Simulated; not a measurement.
Neutral francium inside a hard spherical wall (all orbitals vanish at R), configuration held at [Rn] 7s1 and not refilled when levels cross. Calculated with a radial shooting solver on a logarithmic mesh with Libxc functionals: scalar-relativistic Kohn-Sham, r2SCAN, spin-polarised, spherical densities, finite nucleus; open shells are filled with parallel spins first (spin-orbit coupling, left out, can overturn this in heavy ions); meta-GGA in the generalised Kohn-Sham scheme; Fermi nuclear charge, rms radius 5.6951 fm. Eigenvalues in eV for spin up, with the zero of energy where the potential of the charges vanishes at infinity; a dash marks a level that is unbound or too diffuse for the functional's potential to be trusted. A positive occupied level is held by the wall or, in an anion where self-interaction has pushed it up, behind a barrier. The pressure on the wall is -dE/dV.

R (bohr)  E (hartree)  kinetic (hartree)    e(5d)    e(6s)    e(6p)   e(7s)  e(7p, empty)  e(6d, empty)  pressure (GPa)
free      -24251.3150          27898.223  -58.932  -29.256  -12.679  -2.434        -0.648             -               0
20        -24251.3150          27898.223  -58.932  -29.256  -12.679  -2.434        -0.641        -0.193        < 0.0001
8         -24251.2868          27898.370  -58.102  -28.431  -11.910  -1.357         2.190         1.200           0.745
5         -24250.9646          27899.821  -54.756  -25.512   -9.182   7.077        16.267         6.596            34.6
3.5       -24249.0611          27907.828  -44.238  -16.818    0.977  38.546        57.712        23.907             624
3         -24246.4824          27917.724  -35.566   -8.385   11.955  70.405        96.229        41.241            2040
2         -24219.7275          28011.578   12.360   61.698   102.40  288.05        342.62        164.18           41200
1.5       -24142.6323          28251.859   102.67   241.88   315.81  712.18        800.41        411.69          312000

Timing: 8 timed runs behind this took 0.26 to 0.33 s of wall time each (median 0.29 s), on one thread (processor not recorded).
